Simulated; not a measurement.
Ga(SbMe3)Me3 (C6H18GaSb), relaxed as a singlet with RKS PBE-D4/def2-SVP, starting from the GFN2-xTB geometry. Force threshold 0.03 eV/Å.

In the def2 sets Sb takes a core potential; there is no spin–orbit coupling.

Start:

Cartesian coordinates in Å:
```
Ga 0.173 -1.419 -1.378
Sb -0.107 0.712 0.677
C 1.503 1.094 2.069
C -0.406 2.790 0.156
C -1.657 0.666 2.185
H 1.228 1.898 2.741
H 2.398 1.368 1.520
H 1.704 0.195 2.641
H 0.414 3.127 -0.468
H -1.334 2.893 -0.397
H -0.451 3.394 1.055
H -2.628 0.678 1.703
H -1.565 -0.243 2.769
H -1.565 1.527 2.837
C 0.693 -2.872 -0.046
H 0.805 -3.852 -0.523
H -0.064 -2.986 0.739
H 1.647 -2.648 0.445
C 1.634 -0.458 -2.425
H 2.016 -1.063 -3.254
H 2.493 -0.218 -1.787
H 1.272 0.481 -2.858
C -1.761 -1.287 -2.008
H -2.002 -0.271 -2.343
H -2.463 -1.545 -1.206
H -1.978 -1.957 -2.846
```

```csv
step,energy (eV),largest force component (eV/Å),SCF passes
1,-65402.9198,0.755,20
2,-65403.0610,0.349,19
3,-65403.0776,0.517,18
4 (rejected),-65403.0738,0.614,18
5,-65403.0915,0.029,20
```

Force components are those of the run's own axes.

End:

Cartesian coordinates in Å:
```
Ga 0.152 -1.310 -1.275
Sb -0.099 0.737 0.705
C 1.563 1.066 2.072
C -0.407 2.804 0.095
C -1.691 0.615 2.186
H 1.326 1.878 2.785
H 2.463 1.334 1.486
H 1.764 0.129 2.625
H 0.432 3.116 -0.555
H -1.350 2.873 -0.480
H -0.461 3.467 0.981
H -2.667 0.611 1.665
H -1.584 -0.329 2.753
H -1.642 1.476 2.881
C 0.670 -2.802 -0.034
H 0.808 -3.737 -0.619
H -0.110 -3.005 0.728
H 1.627 -2.599 0.489
C 1.595 -0.439 -2.367
H 1.880 -1.111 -3.205
H 2.514 -0.250 -1.774
H 1.263 0.521 -2.813
C -1.731 -1.259 -1.968
H -1.998 -0.266 -2.386
H -2.473 -1.520 -1.186
H -1.844 -2.000 -2.789
```

By distances, no bond broke or formed. The bond that changes most is Ga1–Sb2, from 2.97 to 2.86 Å (atoms count from 1).

No frequencies were taken in this run, so the end may be a saddle point.

It took 17 s on 4 threads of Arm Neoverse V2 on a shared host.
